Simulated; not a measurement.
Consider the substitution at a C–N bond: `C#CNCN` + `N[SiH3]` → `NCN[SiH3]` + `C#CN`.

Gas-phase electronic energies from the program, PBE0-D4/def2-TZVP geometries. CBS: MP2 limit from def2 TZ/QZ plus the TZ coupled-cluster correction, frozen cores. This one scheme is used for every species. Functionals use def2-TZVPP. Each species was taken in one conformer, which may not be the lowest.

```
             level  ΔE (kcal/mol)
           ωB97M-V            2.3
              PBE0            2.4
SCS-MP2/def2-TZVPP            2.7
CCSD(T)/def2-TZVPP            2.5
```

What does CCSD(T)/CBS give? (An estimate is asked.)

Computed: +2.5 kcal/mol. The listed levels differ from it by -0.2, -0.1, 0.2, 0.0 kcal/mol.

Largest T1 diagnostic among the species: 0.012.

CCSD(T)/CBS has its own doubt, a few kJ/mol and more with outer-core shells, so smaller differences from it don't rank the levels.

Wall-clock times of runs on species here: CCSD(T)/def2-TZVPP single point (4 runs), 3.3 s to 1.9 min each. They ran on 2 to 4 threads of Arm Neoverse V2 (where recorded). Some shared hosts; development build.
